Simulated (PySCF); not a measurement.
All values below come from PBE-D3(BJ)/def2-TZVP // PBE0-D4/def2-SVP (PySCF). All species are isolated molecules in the gas phase. Delta-SCF ions had no search for a lower state. Excitations are Tamm–Dancoff values on a coarser integration grid. The basis has no diffuse functions, so Rydberg states are missing or too high.

Reference species (SMILES): `c12c(c(Cl)ccc2)cccc1[SiH3]` (neutral, multiplicity 1).

- dipole moment = 0.41 D
- T1 excitation (TDA) = 2.78 eV
- LUMO = -2.50 eV
- vertical ionisation energy (Delta-SCF) = 7.91 eV

Changed species: `c1c2ccc([SiH3])cc2cc(c1)Cl`.

Q: Predict the effect on the dipole moment, T1 excitation (TDA), LUMO and vertical ionisation energy (Delta-SCF).

A: the dipole moment rises by 0.89 D, to 1.30 D; the T1 excitation (TDA) increases by 0.10 eV, to 2.88 eV; the LUMO rises by 0.07 eV, to -2.43 eV; the vertical ionisation energy (Delta-SCF) rises by 0.04 eV, to 7.95 eV.
